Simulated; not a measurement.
The bismuth ion Bi13+, configuration [Xe] 4f14 5d2.

Method: scalar-relativistic Kohn-Sham, revPBE, spin-unpolarised, spherical densities, finite nucleus; Fermi nuclear charge, rms radius 5.5211 fm; computed with a radial shooting solver on a logarithmic mesh with Libxc functionals.

Energy parts (eV):
| part | energy |
|---|---|
| total | -584316.28 |
| kinetic | 662461.95 |
| electron-nucleus | -1443098.49 |
| Hartree | 206821.57 |
| exchange-correlation | -10501.31 |

Orbitals (lengths in bohr, moments of r in powers of bohr; <r^-3> diverges for s and p1/2; r(max) is where P^2 peaks; r(90%) holds 90 % of the orbital's charge):
[
 {"orbital": "1s", "occ.": "2", "eigenvalue (eV)": "-90866.99", "r(90%)": "0.0290", "r(max)": "0.009662", "<r^-3>": "-", "<1/r>": "103.2"},
 {"orbital": "2s", "occ.": "2", "eigenvalue (eV)": "-16531.24", "r(90%)": "0.103", "r(max)": "0.05620", "<r^-3>": "-", "<1/r>": "24.26"},
 {"orbital": "2p", "occ.": "6", "eigenvalue (eV)": "-14182.46", "r(90%)": "0.0988", "r(max)": "0.04691", "<r^-3>": "31030", "<1/r>": "21.22"},
 {"orbital": "3s", "occ.": "2", "eigenvalue (eV)": "-4175.054", "r(90%)": "0.252", "r(max)": "0.1585", "<r^-3>": "-", "<1/r>": "8.991"},
 {"orbital": "3p", "occ.": "6", "eigenvalue (eV)": "-3503.537", "r(90%)": "0.260", "r(max)": "0.1588", "<r^-3>": "7237", "<1/r>": "8.113"},
 {"orbital": "3d", "occ.": "10", "eigenvalue (eV)": "-2828.291", "r(90%)": "0.244", "r(max)": "0.1294", "<r^-3>": "872.3", "<1/r>": "7.607"},
 {"orbital": "4s", "occ.": "2", "eigenvalue (eV)": "-1143.140", "r(90%)": "0.539", "r(max)": "0.3556", "<r^-3>": "-", "<1/r>": "3.883"},
 {"orbital": "4p", "occ.": "6", "eigenvalue (eV)": "-922.6438", "r(90%)": "0.581", "r(max)": "0.3755", "<r^-3>": "1798", "<1/r>": "3.487"},
 {"orbital": "4d", "occ.": "10", "eigenvalue (eV)": "-670.2822", "r(90%)": "0.625", "r(max)": "0.3808", "<r^-3>": "192.9", "<1/r>": "3.142"},
 {"orbital": "4f", "occ.": "14", "eigenvalue (eV)": "-392.1089", "r(90%)": "0.685", "r(max)": "0.3407", "<r^-3>": "40.12", "<1/r>": "2.771"},
 {"orbital": "5s", "occ.": "2", "eigenvalue (eV)": "-386.0052", "r(90%)": "1.13", "r(max)": "0.7586", "<r^-3>": "-", "<1/r>": "1.715"},
 {"orbital": "5p", "occ.": "6", "eigenvalue (eV)": "-318.9253", "r(90%)": "1.25", "r(max)": "0.8346", "<r^-3>": "405.0", "<1/r>": "1.518"},
 {"orbital": "5d", "occ.": "2", "eigenvalue (eV)": "-238.8946", "r(90%)": "1.46", "r(max)": "0.9462", "<r^-3>": "37.85", "<1/r>": "1.290"}
]

The highest occupied level is 5d at -238.89 eV. Summed over all electrons, <r^2> = 16.19 bohr^2, which gives a Langevin (diamagnetic) susceptibility term of -12.8 x 10^-6 cm^3/mol. For comparison, the ionisation energy in NIST's Atomic Spectra Database is 252 eV (theoretical). In exact Kohn-Sham theory the highest level is minus the ionisation energy, but local and semilocal functionals leave it too shallow, through self-interaction and a potential that decays too fast; potentials with the right tail come closer. The electron density at the nucleus is 3.216e+06 e/bohr^3 (large components only). The density falls to 0.001 e/bohr^3 at r = 2.13 bohr.

Beside tabulated values, note that spin-unpolarised runs miss the spin-polarisation part of the exchange energy of open shells, and scalar-relativistic runs lack spin-orbit coupling.

Time and hardware: the calculation behind this needed 0.14 s of wall time on one thread (processor not recorded).
